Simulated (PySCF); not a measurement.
C4H7NO, SMILES C(=N\C=C)/CO.

Geometry optimised at ωB97X-D3(BJ)/def2-SVP. The structure was generated by enumeration; whether it is a known compound was not checked. The values are those of a single conformer.

Two levels are set side by side: TDA-PBE/def2-SVPD (PySCF) and TDA-ωB97X/def2-SVPD (PySCF). Vertical, same geometry. The lowest singlet is HOMO→LUMO 93 % with PBE and HOMO−1→LUMO 92 % with the other functional; states are paired by order. Differences are taken from unrounded values.

```
quantity                               TDA-PBE
-------------------------------------  -------
lowest singlet excitation (eV)            4.05
lowest triplet excitation (TDA) (eV)      3.30
first bright state (f over 0.05) (eV)     4.70
its oscillator strength                   0.06
```

**Question.** These are the TDA-PBE values. What does TDA-ωB97X give? (An estimate is asked for; the answer gives what the named calculation found.)

**Answer.** 
```
quantity                               TDA-ωB97X  TDA-PBE minus TDA-ωB97X
-------------------------------------  ---------  -----------------------
lowest singlet excitation (eV)              4.80                    -0.75
lowest triplet excitation (TDA) (eV)        3.51                    -0.21
first bright state (f over 0.05) (eV)       6.35                    -1.66
its oscillator strength                     0.83                    -0.78
```

A lower first singlet is the usual sign of a functional without exact exchange. Differences between two approximate levels are no errors against the true value.

Rough cost on one machine, each run with all the roots and properties that it gave: TDA-ωB97X against TDA-PBE about 4 times.
